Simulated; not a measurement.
A nudged elastic band was laid between two geometries of ClHOZn + H4Si (9 atoms, charge 0, multiplicity 1).

Computed with RKS B3LYP-D4/def2-SVP.

```yaml
movable_images: 7
climbing_image: yes
spring: 5.0 eV/Å²
optimiser: quadratic models (default)
start_path: through a guess of the saddle point
force_threshold: 0.05 eV/Å
iteration_limit: 60
end_points: relaxed
```

Initial state:

```xyz
9
Properties=species:S:1:pos:R:3
Zn 0.492 -0.028 0.439
Cl 1.878 -0.038 2.033
O -0.608 0.069 -0.972
H -0.362 -0.450 -1.748
Si -2.758 -0.548 0.924
H -2.576 -1.802 0.148
H -3.731 -0.809 2.027
H -3.243 0.585 0.099
H -1.466 -0.187 1.609
```

Final state:

```xyz
9
Properties=species:S:1:pos:R:3
Zn -0.813 -0.418 -0.402
Cl 0.509 0.437 2.059
O 0.744 -0.262 -1.277
H 0.705 -0.468 -2.220
Si -2.898 -0.627 0.669
H -3.886 -1.510 -0.025
H -2.713 -1.190 2.049
H -3.556 0.705 0.857
H -0.466 0.124 2.849
```

Q: Which bonds break or form, and what moves?

A: Bonds broken: Zn1–Cl2, Si5–H9. Bonds formed: Zn1–Si5, Cl2–H9. ClHOZn + H4Si becomes ClH + H4OSiZn.

Q: Give the energies along the band, and the barrier.

A: It converged. The highest image is number 5 of 0 to 8, 176.6 kJ/mol above the first end and 79.3 kJ/mol above the last; the last end lies 97.3 kJ/mol above the first. A vibrational analysis at the climbing image gives one clearly imaginary mode, 946i cm⁻¹: a first-order saddle point. The orbitals stay closed-shell, which can raise the energy where a bond breaks towards radicals; this wasn't checked here.

```tsv
image	path coordinate (Å)	energy (kJ/mol)	Zn1–Cl2 (Å)	Si5–H9 (Å)	Zn1–Si5 (Å)
0	0.00	0.0	2.11	1.51	3.33
1	0.73	4.5	2.11	1.50	3.48
2	1.45	13.5	2.12	1.49	3.63
3	2.18	21.2	2.13	1.49	3.55
4	2.90	71.5	2.19	1.53	3.02
5	3.63	176.6	2.42	1.92	2.56
6	4.58	112.6	2.80	2.59	2.37
7	5.54	97.3	2.89	3.33	2.36
8	6.49	97.3	2.92	3.35	2.35
```

Q: What is the geometry of the highest image?

A: 
```xyz
9
Properties=species:S:1:pos:R:3:forces:R:3
Zn -0.332 -0.220 0.065 0.01 0.00 -0.01
Cl 0.572 -0.130 2.304 0.00 0.00 0.00
O 0.587 -0.084 -1.465 -0.02 0.00 0.01
H 0.021 -0.152 -2.246 0.01 0.00 0.00
Si -2.691 -0.528 1.002 0.00 0.00 0.00
H -3.107 -1.802 0.346 0.00 0.00 0.00
H -3.079 -0.593 2.442 0.00 0.00 0.00
H -3.412 0.619 0.375 0.00 0.00 0.00
H -0.933 -0.318 1.736 0.00 0.01 0.00
```

Q: What are the harmonic wavenumbers there?

A: 946i, 57, 105, 115, 152, 238, 277, 293, 307, 475, 671, 720, 779, 864, 927, 936, 1260, 2205, 2219, 2221, 3831 cm⁻¹.

The band took 30 iterations and about 8 core-minutes.

Run time: 4.3 min on 2 threads of AMD EPYC 9R45 96-Core Processor (Zen 5), on a shared host, peak memory 0.27 GiB.
